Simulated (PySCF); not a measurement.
Peak assignment

Geometry:
```json
{"atom": "B1", "x (Å)": "3.160", "y (Å)": "0.775", "z (Å)": "1.288"}
{"atom": "N2", "x (Å)": "2.185", "y (Å)": "0.542", "z (Å)": "0.132"}
{"atom": "C3", "x (Å)": "1.418", "y (Å)": "0.381", "z (Å)": "-0.711"}
{"atom": "C4", "x (Å)": "0.397", "y (Å)": "0.155", "z (Å)": "-1.712"}
{"atom": "C5", "x (Å)": "-0.725", "y (Å)": "-0.796", "z (Å)": "-1.239"}
{"atom": "O6", "x (Å)": "-0.938", "y (Å)": "-1.801", "z (Å)": "-1.881"}
{"atom": "N7", "x (Å)": "-1.413", "y (Å)": "-0.439", "z (Å)": "-0.124"}
{"atom": "C8", "x (Å)": "-1.204", "y (Å)": "0.766", "z (Å)": "0.646"}
{"atom": "C9", "x (Å)": "-2.402", "y (Å)": "-1.359", "z (Å)": "0.393"}
{"atom": "H10", "x (Å)": "4.018", "y (Å)": "1.539", "z (Å)": "0.867"}
{"atom": "H11", "x (Å)": "2.481", "y (Å)": "1.271", "z (Å)": "2.180"}
{"atom": "H12", "x (Å)": "3.604", "y (Å)": "-0.324", "z (Å)": "1.586"}
{"atom": "H13", "x (Å)": "0.842", "y (Å)": "-0.330", "z (Å)": "-2.592"}
{"atom": "H14", "x (Å)": "-0.012", "y (Å)": "1.128", "z (Å)": "-2.034"}
{"atom": "H15", "x (Å)": "-0.742", "y (Å)": "1.561", "z (Å)": "0.048"}
{"atom": "H16", "x (Å)": "-0.570", "y (Å)": "0.590", "z (Å)": "1.533"}
{"atom": "H17", "x (Å)": "-2.178", "y (Å)": "1.146", "z (Å)": "0.989"}
{"atom": "H18", "x (Å)": "-2.409", "y (Å)": "-2.256", "z (Å)": "-0.237"}
{"atom": "H19", "x (Å)": "-3.405", "y (Å)": "-0.900", "z (Å)": "0.380"}
{"atom": "H20", "x (Å)": "-2.160", "y (Å)": "-1.640", "z (Å)": "1.430"}
```

Averaged over atoms made equivalent by symmetry, fast rotation or ring inversion, no relativistic terms, a single conformation, in vacuum. Coordinates at the PBE0-D3(BJ)/def2-SVP level; NMR shieldings at PBE0/pcSseg-1/GIAO; PySCF 2.14.0 with density-fitted response routines.

Referencing at the same level of theory: TMS for $^{13}$C (σ = 184.41 ppm), $^{1}$H (σ = 31.27 ppm).

Problem. Assign these signals to the numbered atoms. $^{13}$C{$^{1}$H} NMR (computed): δ 159.6 (C), 112.7 (C), 37.7 (CH3), 34.5 (CH3), 25.9 (CH2).

Solution. 
| δ (ppm) | atoms | environment | reason |
| --- | --- | --- | --- |
| 159.6 | C5 | amide carbonyl carbon | lone-pair donation from the attached heteroatom keeps it upfield of a ketone carbonyl |
| 112.7 | C3 | nitrilium-type carbon | – |
| 37.7 | C8 | methyl carbon bonded to N | the inductive effect lowers its shielding |
| 34.5 | C9 | methyl carbon bonded to N | – |
| 25.9 | C4 | sp3 CH2 α to a carbonyl | the adjacent C=O deshields it moderately |

Problem. Assign these signals to the numbered atoms. $^{1}$H NMR (400 MHz, computed): δ 3.35 (s, 2H), 2.97 (s, 3H), 2.96 (s, 3H), 2.19 (br, 3H).

Solution. 
3.35 → H13/H14, hydrogen on an sp3 CH2 α to a carbonyl
2.97 → H18/H19/H20, hydrogen on a methyl carbon bonded to N: its carbon carries N, an electronegative neighbour
2.96 → H15/H16/H17, hydrogen on a methyl carbon bonded to N
2.19 → H10/H11/H12, hydrogen on a boron bonded to N

H18/H19/H20 and H15/H16/H17 lie closer than the usual error of such a calculation, so a measured spectrum could show them in the other order.

Hydrogens on boron are broadened and split by $^{11}$B (spin 3/2, 80 %) and 10B (spin 3). Rotation about the amide-type C–N bond is slow at room temperature, so the two groups on nitrogen are listed apart. Shifts are as computed. Against solution values, carbons near 30 ppm lie about +2 ppm off and those near 130 ppm about +5 ppm. Of 1211 compounds with measured shifts, 218 miss one by over three times the rms of a fit or turn the order of signals round; such compounds aren't used in these exercises. No couplings were computed; multiplicities are counted from neighbouring protons, with m where these are inequivalent, close in shift, in a saturated or five-membered ring or joined by F or P, and br s for small geminal =CH2 splittings.

Timing: the PBE0/pcSseg-1 NMR shielding run behind this (20 atoms in its input) needed 35 s of wall time on one thread of Intel Xeon Platinum 8581C, with a peak memory of 1 GiB. The host was shared, so the time is rough.
